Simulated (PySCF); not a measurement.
Isomers of C7H5F3O, mass 162.029 u with the commonest isotopes. Method: PBE0-D3(BJ)/def2-SVP geometry optimisation, gas phase (PySCF 2.14.0). One conformer each, none proved a minimum here; rigid rotors.

Question: Order these by dipole moment, largest first.
A. `[OH:1][c:2]1[cH:3][cH:4][c:5]([C:6]([F:7])([F:8])[F:9])[cH:10][cH:11]1` with H–O1–C2–C3 180°
B. `[F:1][C:2]1=[C:3]([CH:4]([F:5])[F:6])[C@@H:7]2[CH:8]=[CH:9][C@H:10]1[O:11]2` with C2–C3–C4–F5 -114°
C. `[F:1][C:2]([F:3])([F:4])[O:5][c:6]1[cH:7][cH:8][cH:9][cH:10][cH:11]1` with C2–O5–C6–C7 -178°

Answer: A (3.37 D), B (2.16 D), C (2.00 D).

Question: Order these by rotational constant B, smallest first.
A. `[OH:1][c:2]1[cH:3][cH:4][c:5]([C:6]([F:7])([F:8])[F:9])[cH:10][cH:11]1` with H–O1–C2–C3 180°
B. `[F:1][C:2]1=[C:3]([CH:4]([F:5])[F:6])[C@@H:7]2[CH:8]=[CH:9][C@H:10]1[O:11]2` with C2–C3–C4–F5 -114°
C. `[F:1][C:2]([F:3])([F:4])[O:5][c:6]1[cH:7][cH:8][cH:9][cH:10][cH:11]1` with C2–O5–C6–C7 -178°

Answer: A (627.9 MHz), C (675.9 MHz), B (950.9 MHz).

Question: Order these by rotational constant C, smallest first.
A. `[F:1][C:2]1=[C:3]([CH:4]([F:5])[F:6])[C@@H:7]2[CH:8]=[CH:9][C@H:10]1[O:11]2` with C2–C3–C4–F5 -114°
B. `[OH:1][c:2]1[cH:3][cH:4][c:5]([C:6]([F:7])([F:8])[F:9])[cH:10][cH:11]1` with H–O1–C2–C3 180°
C. `[F:1][C:2]([F:3])([F:4])[O:5][c:6]1[cH:7][cH:8][cH:9][cH:10][cH:11]1` with C2–O5–C6–C7 -178° (PhOCF3)

Answer: B (564.8 MHz), C (603.6 MHz), A (809.0 MHz).

| SMILES | point group | Ia (u·Å²) | Ib (u·Å²) | Ic (u·Å²) | κ | μa (D) | μb (D) | μc (D) |
| --- | --- | --- | --- | --- | --- | --- | --- | --- |
| Oc1ccc(C(F)(F)F)cc1 | C1 | 177.48 | 804.84 | 894.76 | -0.94 | 3.08 | 1.37 | 0.06 |
| FC1=C(C(F)F)[C@@H]2C=C[C@H]1O2 | C1 | 290.23 | 531.48 | 624.71 | -0.70 | 1.50 | 0.45 | 1.49 |
| FC(F)(F)Oc1ccccc1 | – | 177.06 | 747.72 | 837.22 | -0.94 | 1.99 | 0.24 | 0.01 |

Run times: 3 timed runs behind this (PBE0-D3(BJ)/def2-SVP geometry optimisation; inputs of 16 atoms) took 58 s to 2.7 min of wall time each, on 1 to 2 threads of Intel Xeon 6975P-C or Intel Xeon Platinum 8581C (where recorded). Some hosts were shared, so the times are rough.
